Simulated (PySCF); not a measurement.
Two species compared at the same levels of theory.

First species: C6H8O3Si.
SMILES: `O=C(C[SiH2]O)c1ccco1`

Second species: C₅H₁₃FSi₂.
Geometry (GFN2-xTB, Å), atoms numbered from 1 in this order:
```xyz
21
C5H13FSi2 angstrom
C     -0.6468   -1.8889    0.2451
C     -0.1876   -0.4654    0.4070
C     -1.2313    0.4857    0.8816
Si    -2.4037    1.0064   -0.5352
C      1.0649   -0.0880    0.1197
Si     1.6816    1.6936    0.2504
C      2.0380   -1.1244   -0.3659
F      3.3382   -0.6793   -0.3242
H     -0.4220   -2.2606   -0.7542
H     -0.1396   -2.5383    0.9604
H     -1.7173   -1.9715    0.4116
H     -1.8174    0.0124    1.6718
H     -0.7701    1.3759    1.3062
H     -1.6246    1.5539   -1.6433
H     -3.1574   -0.1600   -1.0063
H     -3.3423    2.0003   -0.0111
H      0.7488    2.5778   -0.4633
H      3.0029    1.8360   -0.3466
H      1.7208    2.0824    1.6662
H      2.0129   -2.0313    0.2511
H      1.8432   -1.3996   -1.4120
```

Levels: PBE0/pcSseg-1 for dipole moment, HOMO energy, LUMO energy and HOMO–LUMO gap; GFN2-xTB for rotational constant A and rotational constant C. Geometries: GFN2-xTB. All species are isolated and taken at one optimised geometry, non-relativistic unless stated; the electronic structure was computed with PySCF and density fitting.

Dipoles, sizes and rotational constants follow the conformer. The torsions of the flexible species, by atom-mapped SMILES:
- `[O:1]=[C:2]([CH2:3][SiH2:4][OH:5])[c:6]1[cH:7][cH:8][cH:9][o:10]1`: O1–C2–C3–Si4 -68°, C2–C3–Si4–O5 45°, O1–C2–C6–C7 -3°, H–O5–Si4–C3 -13°
- `[CH3:1]/[C:2]([CH2:3][SiH3:4])=[C:5](/[SiH3:6])[CH2:7][F:8]`: C1–C2–C3–Si4 -79°, C2–C5–C7–F8 -166°

Values for the first species:

```
Dipole moment         : 4.16 D
HOMO energy           : -7.30 eV
LUMO energy           : -1.87 eV
HOMO–LUMO gap         : 5.43 eV
Rotational constant A : 2.626 GHz
Rotational constant C : 0.599 GHz
```

Task: Estimate the same properties for the second species, and the change in each.

Result: 
```
             property      first     second  second less first
        dipole moment     4.16 D     2.54 D            -1.62 D
          HOMO energy   -7.30 eV   -6.87 eV           +0.43 eV
          LUMO energy   -1.87 eV   -0.36 eV           +1.51 eV
        HOMO–LUMO gap    5.43 eV    6.51 eV           +1.08 eV
rotational constant A  2.626 GHz  2.014 GHz         -0.612 GHz
rotational constant C  0.599 GHz  0.637 GHz         +0.038 GHz
```

On the first: The dipole matches unit charges of opposite sign 0.87 Å apart (1 e·Å = 4.8032 D).

On the second: In atomic units the dipole is 1.00 e·bohr (1 au = 2.5417 D). A dipole of 2.54 D is allowed in C1, and pure rotational transitions are dipole-allowed.

Timing: of two timed runs behind this (PBE0/pcSseg-1 NMR shielding; inputs of 18 to 21 atoms), the shorter took 48 s of wall time and the longer 96 s, on one thread of Arm Neoverse N1 or Arm Neoverse V1. The hosts were shared with other jobs, which can slow a run.
